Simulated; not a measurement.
ClPb (SMILES [Cl][Pb]), doublet, at a GFN2-xTB geometry (such geometries of metal compounds can be far from the true shape) (the spin is typed, not shown lowest) (core potentials on Pb).

The program was given this input:
Input:
```yaml
crystal:
  periodic: [false, false, false]
  atoms:
    - {symbol: Pb, position_ang: [-0.00000000, -0.00000000, -0.43472468]}
    - {symbol: Cl, position_ang: [0.00000000, 0.00000000, 2.09690730]}
basis:
  gaussian:
    orbitals: def2-TZVP
hamiltonian:
  xc: hf
magnetization: {spin_polarized: true, initial_magnetization: 1}
```

Give the total energy at the level HF/def2-TZVP run with an electronic-structure code.

-651.401680 Ha

What is the computed number of basis functions (HF/def2-TZVP)?

87

Estimate the <S^2> that HF/def2-TZVP returns for this input.

0.759
